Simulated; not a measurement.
Ne V, configuration [He] 2s2 2p2 (the NIST ground configuration).

All-electron calculation, scalar-relativistic Kohn-Sham, r2SCAN, spin-polarised, spherical densities, finite nucleus; open shells are filled with parallel spins first; meta-GGA in the generalised Kohn-Sham scheme; Fermi nuclear charge, rms radius 3.0055 fm. Program: a radial shooting solver on a logarithmic mesh with Libxc functionals.

Energy parts (eV):
part                     energy
total                 -3287.328
kinetic                3290.522
electron-nucleus      -7287.349
Hartree                 972.159
exchange-correlation   -262.659

Orbitals (lengths in bohr, moments of r in powers of bohr):
orbital  occ.  eigenvalue (eV)  <1/r>     <r>     <r^4>
1s up       1        -960.9552  9.634  0.1577  0.002936
1s down     1        -957.2486  9.666  0.1569  0.002857
2s up       1        -136.0961  1.934  0.7562    0.7908
2s down     1        -127.4851  1.872  0.7748    0.8808
2p up       2        -113.0290  1.837  0.6999    0.7264
2p down     0        -103.4429  1.782  0.7263    0.8543

The highest occupied level is 2p up at -113.03 eV. Spin moment in Bohr magnetons: 2. The electron density at the nucleus is 661.2 e/bohr^3 (large components only). Summed over all electrons, <r^2> = 2.652 bohr^2, which gives a Langevin (diamagnetic) susceptibility term of -2.1 x 10^-6 cm^3/mol. The spin density at the nucleus is 0.014 e/bohr^3 (1s -1.873, 2s 1.887).

Time and hardware: the calculation behind this took 0.12 s (wall time) on one thread (processor not recorded).
